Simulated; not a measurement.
A set of 12 reactions (substitution), with CCSD(T)/CBS values in kJ/mol:

| reaction | ΔE |
| --- | --- |
| `FC(F)C1CO1` + `OCF` → `FCOC(F)F` + `C1CO1` | 14.4 |
| `CC(C)[CH2][AlH2]` + `N[SiH2]N` → `N[SiH2]N[CH2][AlH2]` + `CCC` | 54.8 |
| `C=CC(Cl)OC` + HBr → `C=CC(Cl)Br` + CH₃OH | 12.2 |
| `CC[CH2][ZnH]` + H₂Te → `CCC[TeH]` + `[ZnH2]` | 6.1 |
| `F[C@H]1[SiH2][C@@H]1Cl` + HCl → `Cl[C@@H]1[SiH2][C@H]1Cl` + H–F | -40.1 |
| `C#C[SiH](O)F` + `CN[SiH2]F` → `C#CN(C)[SiH2]F` + `O[SiH2]F` | 95.5 |
| `C[Se]C(O)O` + `C=NC(=N)O` → `C=N/C(O)=N\C` + `OC(O)[SeH]` | 43.2 |
| `CCB(O)O` + `FC1(S)CO1` → `CSC1(F)CO1` + `CB(O)O` | -0.3 |
| `N#[C][Ge]([F])([F])[C]#N` + `C[SiH](N)N` → `C[SiH](N)NC#N` + `N#[C][GeH]([F])[F]` | 20.2 |
| `FC1C[SiH2][SiH2]1` + NH₃ → `NC1C[SiH2][SiH2]1` + H–F | -20.5 |
| `O[SiH](O)[CH2][GeH3]` + `[SiH3]S` → `[SiH3]S[CH2][GeH3]` + `O[SiH2]O` | 71.7 |
| `C[Se]C(O)O` + H–F → `C[Se]C(O)F` + H₂O | 10.1 |

Isolated molecules relaxed with PBE0-D4/def2-TZVP; ΔE leaves out vibrations. CCSD(T)/CBS is the MP2 limit (def2-TZVPP, def2-QZVPP) plus CCSD(T) − MP2 in def2-TZVPP, frozen cores. This one scheme is used for every species. DFT in def2-TZVPP. B3LYP here is the variant with VWN-RPA as its local correlation; programs differ in this. Elements past krypton have def2 core potentials. For Br, Ge, Se, Te outer-core shells are correlated without core-valence functions, which leaves a few kJ/mol of doubt a bond. Scalar relativity is left out up to krypton. Each species was taken in one conformer, which may not be the lowest.

Task: Give the mean, mean absolute and largest difference (level minus CCSD(T)/CBS, kJ/mol) for: PBE-D4, PBE0-D4, B3LYP-D4, ωB97X-V, ωB97M-V, r2SCAN, PBE0, B3LYP, MP2/def2-TZVPP, SCS-MP2/def2-TZVPP, CCSD/def2-TZVPP, CCSD(T)/def2-TZVPP, HF/CBS(def2), MP2/CBS(def2). (Best estimate.)

Result: The calculation gave: 
| level | mean | mean absolute | largest |
| --- | --- | --- | --- |
| PBE-D4 | -3.5 | 7.8 | -22.8 |
| PBE0-D4 | -2.9 | 6.2 | -21.9 |
| B3LYP-D4 | -2.4 | 7.6 | -17.9 |
| ωB97X-V | -0.3 | 6.9 | 14.8 |
| ωB97M-V | 0.9 | 5.5 | 12.6 |
| r2SCAN | -0.4 | 8.3 | -17.7 |
| PBE0 | -2.3 | 7.2 | -21.2 |
| B3LYP | -1.3 | 9.6 | 20.8 |
| MP2/def2-TZVPP | -0.8 | 3.4 | -8.2 |
| SCS-MP2/def2-TZVPP | -0.4 | 2.0 | 5.8 |
| CCSD/def2-TZVPP | 1.9 | 3.5 | 9.0 |
| CCSD(T)/def2-TZVPP | 1.5 | 2.7 | 6.3 |
| HF/CBS(def2) | -0.2 | 9.5 | 22.1 |
| MP2/CBS(def2) | -2.2 | 4.5 | -13.6 |

The largest T1 diagnostic in the set is 0.016, for `[ZnH2]` (customary mark 0.02).

CCSD(T)/CBS is a level of theory with its own doubt, and the functionals carry their triple-zeta basis error, so these figures describe this set and don't rank the functionals.

Wall-clock times of runs on species here (2 to 16 atoms): PBE-D4/def2-TZVPP single point (45 runs), 0.2 to 8.5 s each on 2 to 4 threads, plus one NVIDIA H100 GPU for 2 of the runs; B97M-V/def2-TZVPP single point (35 runs), 0.45 to 19 s each on 2 to 4 threads; MP2/def2-QZVPP single point (33 runs), 4.3 to 68 s each on 2 to 4 threads, plus one NVIDIA H100 GPU for 3 of the runs; PBE0-D4/def2-TZVP vibrational analysis (34 runs), 0.8 s to 8.3 min each on 2 to 4 threads. They ran on various AMD EPYC, Arm Neoverse and Intel Xeon processors (where recorded). Some hosts and some GPUs were shared with other jobs. The program was a development build.
